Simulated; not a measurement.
Reaction (ligand exchange at a B–O bond): `BO[SiH2][SiH2]O` + `CN[SiH2]F` → `BN(C)[SiH2]F` + `O[SiH2][SiH2]O`

Computed with an electronic-structure code on PBE0-D4/def2-TZVP structures; ΔE is electronic, products minus reactants. CCSD(T)/CBS adds triple-zeta CCSD(T) − MP2 to the extrapolated MP2 energy (def2 sets, frozen cores). Functionals use def2-TZVPP. B3LYP here is the variant with VWN-RPA as its local correlation; programs differ in this. One conformer a species, not always the lowest.

```json
{"level": "PBE-D4", "ΔE (kJ/mol)": "-2.5"}
{"level": "ωB97X-V", "ΔE (kJ/mol)": "3.9"}
{"level": "B2PLYP", "ΔE (kJ/mol)": "6.1"}
{"level": "B3LYP", "ΔE (kJ/mol)": "9.9"}
{"level": "SCS-MP2/def2-TZVPP", "ΔE (kJ/mol)": "3.5"}
{"level": "SCS-MP2/def2-QZVPP", "ΔE (kJ/mol)": "3.8"}
{"level": "HF/CBS(def2)", "ΔE (kJ/mol)": "24.3"}
{"level": "MP2/CBS(def2)", "ΔE (kJ/mol)": "-1.7"}
```

**Question.** What does CCSD(T)/CBS give? (Estimate.)

**Answer.** Computed: +0.3 kJ/mol. The listed levels differ from it by -2.8, 3.6, 5.8, 9.6, 3.2, 3.5, 24.0, -2.0 kJ/mol.

Largest T1 diagnostic among the species: 0.013.

The D4 term adds −4.1 kJ/mol with B3LYP and −1.9 kJ/mol with PBE0; it sums over pairs of atoms, weighted by their polarisabilities, and B3LYP, whose exchange is more repulsive, gets the larger term. In def2-TZVPP, CCSD(T) changes the Hartree–Fock value by −22.2 kJ/mol (the triples alone add −3.5 kJ/mol) and MP2 changes it by −24.2 kJ/mol.

CCSD(T)/CBS has its own doubt, a few kJ/mol and more with outer-core shells, so smaller differences from it don't rank the levels.

Wall-clock times of runs on species here (10 to 12 atoms): PBE-D4/def2-TZVPP single point (4 runs), 2.6 to 4.3 s each; wB97X-V/def2-TZVPP single point (4 runs), 8 to 13 s each; PBE0-D4/def2-TZVP relaxation (4 runs), 34 to 98 s each; PBE0-D4/def2-TZVP vibrational analysis (3 runs), 3 to 3.2 min each. They ran on 2 to 4 threads of AMD EPYC 7R13 or Arm Neoverse V1 (where recorded). Some hosts were shared, so the times are rough. The program was a development build.
